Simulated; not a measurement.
H9InSi3, SMILES `[SiH3][In]([SiH3])[SiH3]`. Total charge 0; spin multiplicity 1. In: def2 effective core potential.

| atom | x (Å) | y (Å) | z (Å) |
| --- | --- | --- | --- |
| Si1 | -1.246 | 0.937 | -2.061 |
| In2 | 0.068 | 0.015 | -0.036 |
| Si3 | 0.622 | 1.569 | 1.953 |
| Si4 | 0.685 | -2.492 | 0.076 |
| H5 | -0.970 | 0.182 | -3.315 |
| H6 | -2.706 | 0.815 | -1.777 |
| H7 | -0.959 | 2.376 | -2.318 |
| H8 | 1.847 | 1.144 | 2.686 |
| H9 | 0.806 | 2.987 | 1.535 |
| H10 | -0.514 | 1.530 | 2.919 |
| H11 | 1.916 | -2.741 | 0.877 |
| H12 | -0.434 | -3.229 | 0.732 |
| H13 | 0.886 | -3.092 | -1.273 |

Q: What are the harmonic wavenumbers in cm⁻¹ at PBE0-D4/def2-TZVP (finite differences of forces, unscaled)? (An estimate is asked.)

A: Computed: 27i, 11i, 10i, 65, 66, 73, 252, 297, 297, 378, 378, 414, 443, 476, 476, 831, 831, 874, 930, 934, 934, 941, 941, 945, 2190, 2190, 2194, 2206, 2206, 2208, 2212, 2214, 2214.

Wall-clock times of runs on this molecule (13 atoms): PBE0-D4/def2-TZVP relaxation, 32 s; PBE0-D4/def2-TZVP vibrational analysis, 3.7 min. They ran on one NVIDIA H100 GPU, with 2 threads of AMD EPYC 7R13. The hosts and some GPUs were shared with other jobs. The program was a development build.
